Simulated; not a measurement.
Values are calculated unless marked as measured or tabulated.
Rf4+, 100 electrons, occupied as [Xe] 4f14 5d10 5f14 6s1.5 6p6 7p0.5 (fractional occupations, a model configuration).

Level of theory: scalar-relativistic Kohn-Sham, SCAN, spin-unpolarised, spherical densities, finite nucleus; meta-GGA in the generalised Kohn-Sham scheme; Fermi nuclear charge, rms radius 5.95 fm (estimated from 0.836 A^(1/3) + 0.57 fm) (a radial shooting solver on a logarithmic mesh with Libxc functionals).

Energy parts (eV):
total: -1046607.49
kinetic: 1309116.68
electron-nucleus: -2717046.37
Hartree: 377445.37
exchange-correlation: -16123.17

Orbitals (lengths in bohr, moments of r in powers of bohr; <r^-3> diverges for s and p1/2):
orbital  occ.  eigenvalue (eV)  <r^-3>
1s          2        -157846.3       -
2s          2        -31095.82       -
2p          6        -24505.87   81730
3s          2        -8198.938       -
3p          6        -6413.344   20850
3d         10        -5149.041    2026
4s          2        -2275.683       -
4p          6        -1694.517    5843
4d         10        -1210.333   530.5
4f         14        -734.8880   123.2
5s          2        -572.9469       -
5p          6        -385.1589    1547
5d         10        -215.5311   120.7
6s        1.5        -119.5094       -
6p          6         -75.2405   247.1
5f         14         -60.8570   16.78
7p        0.5         -27.0758   47.06

The highest occupied level is 7p at -27.076 eV. The density falls to 0.001 e/bohr^3 at r = 3.75 bohr.

The run behind this took 0.18 s of wall time on one thread (processor not recorded).
